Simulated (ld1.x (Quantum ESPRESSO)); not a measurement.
Transferability test, TM potential for Cm (Z = 96)

```json
{
 "Element": "Cm",
 "Generator": "ld1.x (Quantum ESPRESSO) 7.5",
 "Type": "norm-conserving Troullier–Martins (Kleinman–Bylander form)",
 "Functional": "revPBE",
 "Relativity": "scalar-relativistic",
 "Frozen core": "[Rn]",
 "Valence charge": "10",
 "Reference configuration": "5f6 6d2 7s2 7p0",
 "Partial waves": "7s (bound): rc 3.15 bohr; 7p (bound, empty): rc 3.40 bohr; 6d (bound): rc 3.45 bohr; 5f (bound): rc 1.20 bohr",
 "Local potential": "all-electron potential smoothed inside 1.10 bohr (lloc = -1)",
 "Core correction": "a·sin(br)/r model core inside 1.10 bohr"
}
```

Energies are relative to the spin-unpolarised reference configuration 5f6 6d2 7s2 7p0; without spin polarisation the order of configurations can differ from experiment. Not all tests gave a result: 4 of 7 tests not solved or not reliable. Left out of the table: 5f7 6d1 7s2 7p0 (solver errors, printed error -2.1 eV); 5f7 6d2 7s1 7p0 (solver errors, printed error -282 meV); 5f7 6d1 7s0 7p2 (solver errors, printed error -3.6 eV); 5f7 6d1 7s1 7p1 (solver errors, printed error -2.7 eV).

```csv
valence configuration,charge,ΔE all-electron (eV),error AE − PS (meV)
5f7 6d1 7s1 7p0,+1,0.726,-546
5f7 6d1 7s0 7p0,+2,13.410,-651
5f7 6d0 7s2 7p1,0,-5.004,-320
```

Levels in the configuration 5f7 6d1 7s1 7p0:

```tsv
level	all-electron (eV)	pseudo (eV)
5f	-13.169	-12.218
6d	-7.741	-7.610
7s	-9.766	-9.848
```

Note: ghost states, extra bound levels that the all-electron valence spectrum of the same l lacks: s at -543.3 eV, p at -306.5 eV, s at -145.0 eV, d at -37.0 eV, p at -36.6 eV. A true bound ghost makes a file unfit for plane-wave use.

The calculation behind this needed 3.5 s of wall time on one thread (processor not recorded).
